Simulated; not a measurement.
Species: Ac II. Configuration: [Rn] 7s2. Method: scalar-relativistic Kohn-Sham, MS2 meta-GGA, spin-polarised, spherical densities, finite nucleus; meta-GGA in the generalised Kohn-Sham scheme; Fermi nuclear charge, rms radius 5.6697 fm; computed with a radial shooting solver on a logarithmic mesh with Libxc functionals.

Normalised radial functions P(r) = r R(r), r in bohr:

r              6s       6p
0.00275    0.1002   0.0089
0.004444   0.1167   0.0189
0.007124   0.1139   0.0380
0.01151    0.0694   0.0720
0.01861   -0.0334   0.1192
0.02983   -0.1537   0.1502
0.04821   -0.1492   0.0913
0.07728    0.0951  -0.0984
0.1249     0.2401  -0.1989
0.2002    -0.1782   0.1085
0.3236    -0.2358   0.2521
0.5188     0.4792  -0.3133
0.8384    -0.0053  -0.2298
1.344     -0.9307   0.6637
2.172     -0.5847   0.7388
3.482     -0.0923   0.2302
5.628     -0.0031   0.0210
9.023     0.0000   0.0003

6s: eigenvalue -47.760 eV, 5 radial nodes at r = 0.0163, 0.0666, 0.171, 0.379, 0.837 bohr, <r> = 1.60 bohr, 90 % of the charge inside 2.27 bohr. 6p: eigenvalue -27.267 eV, 4 radial nodes at r = 0.0622, 0.177, 0.411, 0.951 bohr, <r> = 1.95 bohr, 90 % of the charge inside 2.81 bohr.

The run behind this took 0.37 s (wall time) on one thread (processor not recorded).
